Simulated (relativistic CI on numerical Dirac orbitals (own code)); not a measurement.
# Electric-dipole lines of Cn76+

These numbers are calculated, not measured: Dirac-Coulomb-Breit CI, KLI orbitals optimised for each configuration, model QED (radiative potential, 1s self-energy scaled to tabulated hydrogen-like ionisation energies up to Z = 110 and extrapolated), unscaled Slater integrals (own radial code, finite nucleus).

CI space (outside the closed core [Ar] 3d10): 4s²4p⁶, 4s²4p⁵4d, 4s²4p⁵4f, 4s4p⁶4d, 4s4p⁶4f, 4s²4p⁵5s, 4s²4p⁵5p, 4p⁶4d4f, 4s²4p⁵5d, 4s4p⁶5s, 4s²4p⁵5f, 4s²4p⁵5g, 4s4p⁶5p, 4s²4p⁵6s, 4p⁶4f5s, 4s4p⁶5d, 4s²4p⁵6p, 4s4p⁶5f, 4s²4p⁵6d, 4s4p⁶5g, 4s²4p⁵6f, 4p⁶4d², 4p⁵4d³, 4p⁵4d²4f, 4p⁵4d²5s, 4p⁵4d²5p, 4p⁶4f², 4p⁵4d4f², 4p⁵4f³, 4p⁵4f²5s, 4p⁵4f²5p, 4p⁶4d5s, 4p⁵4d4f5s, 4p⁵4d5s², 4p⁵4d5s5p. Double excitations out of closed p, d and f shells are left out; levels of such configurations are missing from the list, as are those of other unlisted configurations, and high levels can miss mixing partners. These lack a partner that the ground configuration has and come out too high: 4s²4p⁵5d, 4s²4p⁵5f, 4s²4p⁵5g, 4s²4p⁵6s, 4s²4p⁵6p.

| λ vac (nm) | Lower | Upper | A (s⁻¹) | E lower (10³ cm⁻¹) | E upper (10³ cm⁻¹) |
| --- | --- | --- | --- | --- | --- |
| 0.34175 | 4s²4p⁵4d ³F°3 [4] | 4s²4p⁵6f ³G4 [281] | 6.16e+13 | 2464.3 | 31725.4 |
| 0.35588 | 4s²4p⁵4d ³F°4 [6] | 4s²4p⁵6f ³G5 [310] | 6.46e+13 | 3743.4 | 31843.0 |
| 0.45835 | 4s²4p⁶ ¹S0 [1] | 4s²4p⁵5d ¹P°1 [47] | 1.05e+14 | 0.0 | 21817.2 |
| 0.48355 | 4s²4p⁵4d ³F°2 [18] | 4s²4p⁵5f ³G3 [211] | 9.73e+13 | 9933.2 | 30613.7 |
| 0.48466 | 4s²4p⁵4d ³P°1 [3] | 4s²4p⁵5f ³D2 [52] | 5.96e+13 | 2448.8 | 23081.9 |
| 0.48503 | 4s²4p⁵4d ³D°2 [5] | 4s²4p⁵5f ³F3 [53] | 7.71e+13 | 2487.5 | 23104.7 |
| 0.48535 | 4s²4p⁵4d ³F°3 [4] | 4s²4p⁵5f ³G4 [51] | 9.63e+13 | 2464.3 | 23067.8 |
| 0.51193 | 4s²4p⁵4d ³P°2 [20] | 4s²4p⁵5f ³D3 [228] | 9.93e+13 | 11280.0 | 30814.0 |
| 0.51213 | 4s²4p⁵4d ³F°4 [6] | 4s²4p⁵5f ³G5 [56] | 1.07e+14 | 3743.4 | 23269.6 |
| 0.51238 | 4s²4p⁵4d ¹D°2 [7] | 4s²4p⁵5f ¹F3 [58] | 8.80e+13 | 3781.3 | 23297.9 |
| 0.51244 | 4s²4p⁵4d ³F°3 [21] | 4s²4p⁵5f ³G4 [231] | 1.07e+14 | 11315.7 | 30830.0 |
| 0.51380 | 4s²4p⁵4d ³D°3 [8] | 4s²4p⁵5f ³F4 [59] | 9.43e+13 | 3856.9 | 23319.7 |
| 0.52165 | 4s²4p⁵4d ¹P°1 [9] | 4s²4p⁵5f ¹D2 [57] | 8.40e+13 | 4114.4 | 23284.3 |
| 0.56730 | 4s²4p⁵4f ³G3 [26] | 4s²4p⁵5g ³H°4 [284] | 1.83e+14 | 14115.6 | 31743.1 |
| 0.56803 | 4s²4p⁵4f ³D1 [10] | 4s²4p⁵5g ³F°2 [64] | 1.53e+14 | 6554.9 | 24159.6 |
| 0.56908 | 4s²4p⁵4f ³D2 [12] | 4s²4p⁵5g ³F°3 [66] | 1.43e+14 | 6642.7 | 24214.8 |
| 0.56920 | 4s²4p⁵4f ³G4 [11] | 4s²4p⁵5g ³H°5 [65] | 1.82e+14 | 6628.6 | 24197.1 |
| 0.56939 | 4s²4p⁵4f ³F3 [13] | 4s²4p⁵5g ³G°4 [67] | 1.63e+14 | 6679.8 | 24242.5 |
| 0.56976 | 4s²4p⁵4f ³F2 [27] | 4s²4p⁵5g ³G°3 [297] | 1.74e+14 | 14221.8 | 31772.9 |
| 0.57895 | 4s²4p⁵4f ³G4 [29] | 4s²4p⁵5g ³H°5 [312] | 1.86e+14 | 14573.1 | 31845.9 |
| 0.57910 | 4s²4p⁵4f ³D3 [28] | 4s²4p⁵5g ³F°4 [308] | 1.80e+14 | 14565.9 | 31834.0 |
| 0.57991 | 4s²4p⁵4f ³G5 [14] | 4s²4p⁵5g ³H°6 [68] | 1.85e+14 | 7023.0 | 24267.2 |
| 0.58000 | 4s²4p⁵4f ¹F3 [15] | 4s²4p⁵5g ¹G°4 [69] | 1.70e+14 | 7072.6 | 24314.1 |
| 0.58078 | 4s²4p⁵4f ³F4 [16] | 4s²4p⁵5g ³G°5 [71] | 1.74e+14 | 7123.2 | 24341.5 |
| 0.58123 | 4s²4p⁵4f ¹D2 [17] | 4s²4p⁵5g ¹F°3 [70] | 1.66e+14 | 7126.4 | 24331.2 |
| 0.63935 | 4s²4p⁶ ¹S0 [1] | 4s²4p⁵5s ¹P°1 [31] | 5.54e+13 | 0.0 | 15640.8 |
| 0.71253 | 4s²4p⁵4d ³F°3 [4] | 4s²4p⁵5p ³D2 [36] | 3.08e+13 | 2464.3 | 16498.8 |
| 0.98006 | 4s²4p⁶ ¹S0 [1] | 4s²4p⁵4d ³D°1 [19] | 4.91e+13 | 0.0 | 10203.5 |
| 1.0472 | 4s²4p⁵4d ¹D°2 [7] | 4s4p⁶4d ¹D2 [25] | 2.12e+13 | 3781.3 | 13330.5 |
| 1.0540 | 4s²4p⁵4d ³F°3 [4] | 4s4p⁶4d ³D2 [23] | 3.69e+13 | 2464.3 | 11951.9 |
| 1.0546 | 4s²4p⁵4f ¹F3 [15] | 4s4p⁶4f ¹F°3 [37] | 1.92e+13 | 7072.6 | 16554.9 |
| 1.0556 | 4s²4p⁵4d ³D°3 [8] | 4s4p⁶4d ¹D2 [25] | 1.65e+13 | 3856.9 | 13330.5 |
| 1.0556 | 4s²4p⁵4f ³G4 [11] | 4s4p⁶4f ³F°3 [33] | 3.44e+13 | 6628.6 | 16101.6 |
| 1.0557 | 4s²4p⁵4f ³G5 [14] | 4s4p⁶4f ³F°4 [35] | 3.32e+13 | 7023.0 | 16495.2 |
| 1.0563 | 4s²4p⁵4d ³F°4 [6] | 4s4p⁶4d ³D3 [24] | 3.32e+13 | 3743.4 | 13210.7 |
| 1.0566 | 4s²4p⁵4d ³D°2 [5] | 4s4p⁶4d ³D2 [23] | 1.37e+13 | 2487.5 | 11951.9 |
| 1.0584 | 4s²4p⁵4d ³P°1 [3] | 4s4p⁶4d ³D1 [22] | 2.30e+13 | 2448.8 | 11896.9 |
| 1.0628 | 4s²4p⁵4d ³D°2 [5] | 4s4p⁶4d ³D1 [22] | 2.20e+13 | 2487.5 | 11896.9 |
| 1.0670 | 4s²4p⁵4f ³F4 [16] | 4s4p⁶4f ³F°4 [35] | 1.46e+13 | 7123.2 | 16495.2 |
| 1.0691 | 4s²4p⁵4d ³D°3 [8] | 4s4p⁶4d ³D3 [24] | 1.45e+13 | 3856.9 | 13210.7 |
| 2.1361 | 4s²4p⁵5p ³D2 [36] | 4s²4p⁵5d ³F°3 [44] | 8.98e+12 | 16498.8 | 21180.2 |
| 2.3279 | 4s²4p⁵5s ³P°2 [30] | 4s²4p⁵5p ³D3 [39] | 6.90e+12 | 15606.6 | 19902.3 |
| 2.4014 | 4s²4p⁵4d ³F°3 [4] | 4s²4p⁵4f ³G4 [11] | 2.14e+12 | 2464.3 | 6628.6 |
| 2.4305 | 4s²4p⁶ ¹S0 [1] | 4s²4p⁵4d ¹P°1 [9] | 6.01e+12 | 0.0 | 4114.4 |
| 3.0492 | 4s²4p⁵4d ³F°4 [6] | 4s²4p⁵4f ³G5 [14] | 1.13e+12 | 3743.4 | 7023.0 |

Terms are leading LS components. Brackets give the number of a level in order of energy, since labels repeat. The list gives strong lines, with weight on those to low levels, without lines whose two gauges differ by over a factor of 2.5, among the lowest 400 of 2891 levels, so that lines to higher ones, which can be the strongest, are missing. Levels whose partners in the same complex of configurations lie outside the list can be far off, and so can their lines. Rates are taken at the computed energies, electric ones in the length gauge.

At this charge energies of transitions that change n are usually good to better than 1 %, and those within a shell (Δn = 0) to a few per cent.

LS names give the leading component of a level, which can be under half, so a name can repeat, a term be missing and a line seem to break the LS rules.

Timing: the calculation behind this took 3 s of wall time on one thread of Intel Xeon 6975P-C (Granite Rapids). The host was shared with other jobs, which can slow a run.
